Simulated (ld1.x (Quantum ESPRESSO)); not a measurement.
Ra (Z = 88): TM pseudisation with LDA (PZ), scalar-relativistic reference atom.

- Element: Ra
- Generator: ld1.x (Quantum ESPRESSO) 7.5
- Type: norm-conserving Troullier–Martins (Kleinman–Bylander form)
- Functional: LDA (PZ)
- Relativity: scalar-relativistic
- Frozen core: [Xe] 4f14 5d10
- Valence charge: 10
- Reference configuration: 6s2 6p6 6d0 7s1.5 7p0 (charge +0.5)
- Partial waves: 6s (bound): rc 2.00 bohr; 6p (bound): rc 1.90 bohr; 6d (bound, empty): rc 4.20 bohr
- Local potential: all-electron potential smoothed inside 2.70 bohr (lloc = -2)
- Core correction: none

Occupied shells without a wave of their own: 7s. They enter only through the test configuration that unscreens the potential.

Poles of the logarithmic derivatives, all-electron (AE) and pseudo (PS). s: poles at 0.2, 3.3 (AE) and -2.8, -0.4, 1.0, 4.4 (PS) Ry. p: poles at -1.4, 1.0, 4.4 (AE) and -1.4, 0.9, 3.1 (PS) Ry. d: poles at 0.0, 2.3 (AE) and 0.0, 2.2 (PS) Ry. Test radius 4.56 bohr.

- Ghost test: no extra level below or beside the all-electron valence levels (s, p, d, f tested) (spherical-Bessel basis up to 400 Ry, 20 bohr box)
- Configuration tests: 2 of 9 tests not solved or not reliable; not counted: 6s2 6p6 6d0 7s0 7p2 (solver errors, printed error -15.6 eV); 6s2 6p5 6d0 7s2 7p0 (solver errors, printed error -20.5 eV)

Cost: the calculation behind this took 2.5 s of wall time on one thread (processor not recorded).
